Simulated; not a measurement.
The same ligand exchange along the group C, Si, Ge.

Gas-phase electronic energies from the program, PBE0-D4/def2-TZVP geometries. CCSD(T)/CBS adds triple-zeta CCSD(T) − MP2 to the extrapolated MP2 energy (def2 sets, frozen cores). This one scheme is used for every species. DFT in def2-TZVPP. B3LYP here is the variant with VWN-RPA as its local correlation; programs differ in this. For Br, Ge outer-core shells are correlated without core-valence functions, which leaves a few kJ/mol of doubt a bond. Scalar relativity is left out up to krypton. Close contacts that the SMILES don't draw, and that count in the energies: Br···B 2.32 Å in `BCBr`.

| reaction | CCSD(T)/CBS(def2) (kcal/mol) |
| --- | --- |
| `BCBr` + HCl → `ClCBr` + BH₃ | ? |
| `B[SiH2]Br` + HCl → `Cl[SiH2]Br` + BH₃ | -26.4 |
| `[BH2][GeH2][Br]` + HCl → `[Cl][GeH2][Br]` + BH₃ | -16.8 |

**Question.** Fill in the missing values. (Best estimate.)

**Answer.** Computed: `BCBr` + HCl → `ClCBr` + BH₃: +24.8 kcal/mol.

Largest T1 diagnostic: 0.010, for `BCBr`.

Wall times of runs on species here (2 to 7 atoms): PBE0-D4/def2-TZVPP single point (8 runs), 0.2 to 3.7 s each; PBE0-D4/def2-TZVP vibrational analysis (8 runs), 1.5 s to 2.1 min each. They ran on 2 to 4 threads of various AMD EPYC and Arm Neoverse processors (where recorded). Some hosts were shared, and the program was a development build.
